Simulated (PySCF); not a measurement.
AsFH₅In, neutral, multiplicity 1. Atoms are numbered in the order given.

```xyz
8

In     0.2068     1.1731     0.0000
H      0.7136     1.5660     1.6072
H      0.7136     1.5660    -1.6072
F     -1.6957     0.4658     0.0000
As     0.1280    -1.7402     0.0000
H     -0.7780    -2.1987     1.1345
H     -0.7780    -2.1987    -1.1345
H      1.0337    -2.9838     0.0000
```

Geometry: PBE-D3(BJ)/def2-SVP. The structure was generated by enumeration; whether it is a known compound was not checked. The def2 effective core potentials stand for the cores of In; spin–orbit coupling is left out.

Calculation: PBE-D3(BJ)/def2-SVP (PySCF 2.14.0).

Frequencies are harmonic and unscaled.

```tsv
mode	ν (cm⁻¹)	IR (km/mol)	moving atoms (share of kinetic energy)
1	99	4.5	F 52 %, As 39 %
2	109	29.8	In 37 %, F 30 %, As 29 %
3	142	0.5	H 94 %
4	210	0.0	H 99 %
5	308	0.9	H 93 %
6	309	0.0	H 95 %
7	398	41.3	H 91 %
8	519	93.8	F 66 %, H 20 %, In 14 %
9	534	210.5	H 93 %
10	566	46.7	H 83 %, F 17 %
11	880	88.8	H 96 %
12	969	11.3	H 99 %
13	975	10.1	H 99 %
14	1747	47.9	H 100 %
15	1765	238.2	H 99 %
16	2136	158.2	H 99 %
17	2218	31.4	H 99 %
18	2234	33.8	H 99 %
```
